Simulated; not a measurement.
PBE against PBE0 for Cl2H4OSi2 (SMILES Cl[SiH2]O[SiH2]Cl), multiplicity 1. Each level is taken at its own relaxed geometries (where no basis is named, def2-TZVP; DFT functionals carry a dispersion term only where D3 is named).

The structure compared is the lowest at PBE0 among those that both levels reach and that pass the checks made (modes over 15 cm⁻¹, clear bonding, no singlet with degenerate open orbitals and, where defined, T1 under 0.022 for singlets or 0.03 for open shells and <S²> within 0.1 of the pure value). Its geometry at PBE0:

```xyz
9

Cl     2.0248     1.4214     1.1108
Si     0.4053     1.5101    -0.1422
O     -0.0509     0.0099    -0.5766
Si    -0.4287    -1.5056    -0.1206
Cl    -1.8010    -1.4645     1.4012
H     -0.6873     2.1867     0.5853
H      0.8103     2.2339    -1.3625
H     -1.0454    -2.1878    -1.2743
H      0.7728    -2.2042     0.3788
```
Charge 0, spin multiplicity 1.

```
quantity                                 PBE   PBE0  PBE − PBE0
-------------------------------------  -----  -----  ----------
mean Cl–Si bond (Å)                    2.065  2.050      +0.016
mean O–Si bond (Å)                     1.646  1.627      +0.018
mean Si–H bond (Å)                     1.486  1.476      +0.010
highest mode (cm⁻¹)                     2217   2282         -66
harmonic zero-point energy (kcal/mol)  26.35  27.28       -0.93
```

The ab initio and DFT runs are restricted. Only some starts were tried; other isomers or loose complexes may lie lower. Modes are matched by rank, not by symmetry. 

PBE0 is itself an approximate functional, so these are differences between two approximations. Differences are taken before rounding.
Bonds are judged by distance (1.2 times the sum of covalent radii, 1.32 for bridging hydrogen, 1.5 where pieces are held stiffly; atoms across a flat four-ring of two O, N, S or halogen bridges, and doubly bridged s-block atoms, are not joined).
